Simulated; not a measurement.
Values are calculated unless marked as measured or tabulated.
Ionisation ladder of chromium, from Cr2+ to Cr11+. Each ion is in the ground configuration listed by NIST, and IE = E(next ion) - E(this ion). Level of theory: non-relativistic Kohn-Sham, PBEsol, spin-polarised, spherical densities, point nucleus; open shells are filled with parallel spins first (a radial shooting solver on a logarithmic mesh with Libxc functionals).

| species | configuration | E (hartree) | IE, Delta-SCF (eV) | IE, NIST (eV) | kind | error (eV) |
|---|---|---|---|---|---|---|
| Cr2+ | [Ar] 3d4 | -1042.27113 | 32.227 | 30.96 | exp. | +1.268 |
| Cr3+ | [Ar] 3d3 | -1041.08682 | 49.788 | 49.16 | semi-emp. | +0.628 |
| Cr4+ | [Ar] 3d2 | -1039.25715 | 69.544 | 69.46 | semi-emp. | +0.084 |
| Cr5+ | [Ar] 3d1 | -1036.70145 | 91.187 | 90.635 | exp. | +0.552 |
| Cr6+ | [Ar] | -1033.35040 | 160.17 | 160.3 | semi-emp. | -0.1 |
| Cr7+ | [Ne] 3s2 3p5 | -1027.46435 | 184.34 | 184.8 | semi-emp. | -0.4 |
| Cr8+ | [Ne] 3s2 3p4 | -1020.69009 | 208.77 | 209.5 | semi-emp. | -0.7 |
| Cr9+ | [Ne] 3s2 3p3 | -1013.01801 | 242.27 | 244.5 | semi-emp. | -2.2 |
| Cr10+ | [Ne] 3s2 3p2 | -1004.11479 | 269.37 | 270.8 | semi-emp. | -1.4 |
| Cr11+ | [Ne] 3s2 3p1 | -994.21578 | 296.57 | 297 | semi-emp. | -0.1 |

Reference values: NIST Atomic Spectra Database (exp. = measured, semi-emp. = semi-empirical, theory = theoretical value adopted there). Errors are taken from the NIST values before rounding. The ionisation energy per charge of the ion left behind rises most, in proportion, at Cr6+ ([Ar]), from 15.198 to 22.881 eV. Against the entries that are not theoretical the mean signed error is +0.4 % and the largest +4.1 %. Open shells are spherical and high-spin; term and fine-structure splittings are not resolved.

Cost: 11 timed runs behind this needed 0.08 to 3.5 s of wall time each (median 0.1 s), on one thread (processor not recorded).
